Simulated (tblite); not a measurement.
Compound: C2H11B4N3.
SMILES with atom numbers: `[CH3:1][B:2]([CH3:3])[N:4]1[BH:5][NH:6][BH:7][NH:8][BH:9]1` (hydrogens: H10, H11, H12 on C1; H13, H14, H15 on C3; H16 on B5; H17 on N6; H18 on B7; H19 on N8; H20 on B9)

Geometry (GFN2-xTB, Å), atoms numbered from 1 in this order:
```
atom  x, y, z in Å
C1    -2.1164   -1.3000   -0.5422
B2    -1.3070    0.0369   -0.2327
C3    -2.2115    1.3290   -0.0446
N4     0.1293    0.0312   -0.1165
B5     0.8733   -1.1997   -0.2629
N6     2.2816   -1.1922   -0.1409
B7     3.0402   -0.0273    0.1234
N8     2.2946    1.1671    0.2606
B9     0.8858    1.2318    0.1494
H10   -1.9530   -2.0556    0.2234
H11   -3.1889   -1.1294   -0.6043
H12   -1.8054   -1.7453   -1.4850
H13   -2.9772    1.3760   -0.8172
H14   -2.7490    1.2458    0.9005
H15   -1.6939    2.2809   -0.0367
H16    0.3468   -2.2228   -0.4791
H17    2.7667   -2.0698   -0.2505
H18    4.2098   -0.0503    0.2214
H19    2.7916    2.0251    0.4445
H20    0.3776    2.2793    0.2768
```

Computed with GFN2-xTB (tblite): harmonic, unscaled wavenumbers at the GFN2-xTB geometry, gas phase. The method is semi-empirical: single wavenumbers can be off by several per cent or more. Modes of hydrogen on boron can be 10 to 20 % off. The optimisation stopped once no atom felt more than 0.01 eV/Å.

Lowest wavenumbers of the output (negative numbers stand for imaginary wavenumbers):
```
mode    cm-1
  1     -89.6
  2     -16.5
  3      74.5
  4     157.4
  5     225.1
  6     231.1
  7     284.7
  8     318.9
  9     378.8
 10     383.8
```

Is this structure a minimum?

No. 1 mode is imaginary beyond 20i (90i cm⁻¹), and 1 more slightly so (16.5i).

Which atoms move in the imaginary modes?

90i: H15 (methyl hydrogen) 28 %, H14 (methyl hydrogen) 25 %, H13 (methyl hydrogen) 14 %; 16i: H13 (methyl hydrogen) 19 %, H14 (methyl hydrogen) 19 %, C3 (sp3 carbon bound to boron) 16 %, C1 (sp3 carbon bound to boron) 14 %. These are shares of the mass-weighted motion.

What is the remedy?

Step along such a mode in both directions, optimise again with tighter thresholds and repeat the frequencies. The zero-point energy of this point (98.6 kcal/mol) counts the 52 real modes alone, and thermal corrections from it aren't those of a minimum.

Timing: the GFN2-xTB harmonic vibrations run behind this (20 atoms in its input) took 2.4 s of wall time on one thread of Intel Xeon at 2.5 GHz, with a peak memory of 0.18 GiB. The host was shared with other jobs, which can slow a run.
